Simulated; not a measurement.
All-electron atom: Pa4+ in [Rn] 5f1. Method: scalar-relativistic Kohn-Sham, SCAN, spin-polarised, spherical densities, finite nucleus; open shells are filled with parallel spins first (spin-orbit coupling, left out, can overturn this in heavy ions); meta-GGA in the generalised Kohn-Sham scheme; Fermi nuclear charge, rms radius 5.6995 fm; computed with a radial shooting solver on a logarithmic mesh with Libxc functionals.

Local quantities along the radius. ELF = 1/(1 + alpha^2) is the electron localisation function; alpha = (tau - tau_W)/tau_unif compares the Pauli kinetic energy density with that of the uniform gas (summed over spins). tau is taken from the large components.

```
   r/bohr * ELF (the largest magnitude, 1, reaches the edge; | marks zero)
0.0008582 |                                                      *
 0.001145 |                                                      *
 0.001539 |                                                      *
 0.002069 |                                                      *
  0.00276 |                                                      *
  0.00371 |                                                      *
 0.004949 |                                                      *
 0.006653 |                                                     *
 0.008874 |                                                  *
  0.01193 |                                       *
  0.01604 |                      *
  0.02139 |                  *
  0.02876 |                             *
  0.03836 |                                       *
  0.05158 |                                   *
  0.06879 |                    *
  0.09249 |                        *
   0.1244 |                                      *
   0.1659 |                           *
    0.223 |                  *
   0.2974 |                                     *
   0.3999 |                                *
   0.5333 |                *
    0.717 |                                  *
    0.964 |                           *
    1.286 |                    *
    1.729 |                                     *
    2.306 |                                  *
      3.1 |        *
    4.135 *
    5.559 *
```

On this mesh the ELF has minima near r = 0.019, 0.080, 0.19, 0.53, 1.1 bohr, which separate the shells, and maxima near 0.045 (0.74), 0.12 (0.70), 0.35 (0.71), 0.83 (0.65), 2.0 (0.72).

The run behind this took 0.46 s of wall time on one thread of Arm Neoverse N1. The host was shared with other jobs.
